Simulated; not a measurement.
Gas-phase electronic energies from the program, PBE0-D4/def2-TZVP geometries. CCSD(T)/CBS adds triple-zeta CCSD(T) − MP2 to the extrapolated MP2 energy (def2 sets, frozen cores). DFT in def2-TZVPP. B3LYP here is the variant with VWN-RPA as its local correlation; programs differ in this. def2 core potentials past Kr. For In outer-core shells are correlated without core-valence functions, which leaves a few kJ/mol of doubt a bond. One conformer a species, not always the lowest.

Reaction (ligand exchange at a B–O bond): `FB(Cl)[O][InH2]` + `CC(C)N` → `CC(C)NB(F)Cl` + `[OH][InH2]`

```
             level  ΔE (kJ/mol)
         r2SCAN-D4         26.9
           PBE0-D4         23.9
          B3LYP-D4         25.9
            B2PLYP         29.5
    MP2/def2-TZVPP         27.6
SCS-MP2/def2-TZVPP         31.2
     HF/def2-QZVPP         47.6
SCS-MP2/def2-QZVPP         29.9
```

**Question.** What does CCSD(T)/CBS give? (Best estimate.)

**Answer.** The program gave: +27.9 kJ/mol. The listed levels differ from it by -1.0, -4.0, -2.0, 1.6, -0.3, 3.3, 19.7, 2.0 kJ/mol.

Largest T1 diagnostic among the species: 0.017.

From PBE to PBE0 (25 % exact exchange), in def2-TZVPP and without D4, ΔE moves by +4.9 kJ/mol. In def2-TZVPP, CCSD(T) changes the Hartree–Fock value by −16.1 kJ/mol (the triples alone add −2.4 kJ/mol) and MP2 changes it by −19.3 kJ/mol. The D4 term adds −4.0 kJ/mol with B3LYP and −2.7 kJ/mol with PBE0; it sums over pairs of atoms, weighted by their polarisabilities, and B3LYP, whose exchange is more repulsive, gets the larger term.

CCSD(T)/CBS has its own doubt, a few kJ/mol and more with outer-core shells, so smaller differences from it don't rank the levels.

Wall times of runs on species here (5 to 15 atoms): PBE0-D4/def2-TZVPP single point (4 runs), 0.96 to 2.3 s each on 2 to 4 threads, plus one NVIDIA H100 GPU for one of the runs; PBE0-D4/def2-TZVP vibrational analysis (3 runs), 24 s to 1.7 min each on 2 to 4 threads. They ran on various AMD EPYC, Arm Neoverse and Intel Xeon processors. The hosts and some GPUs were shared, and the program was a development build.
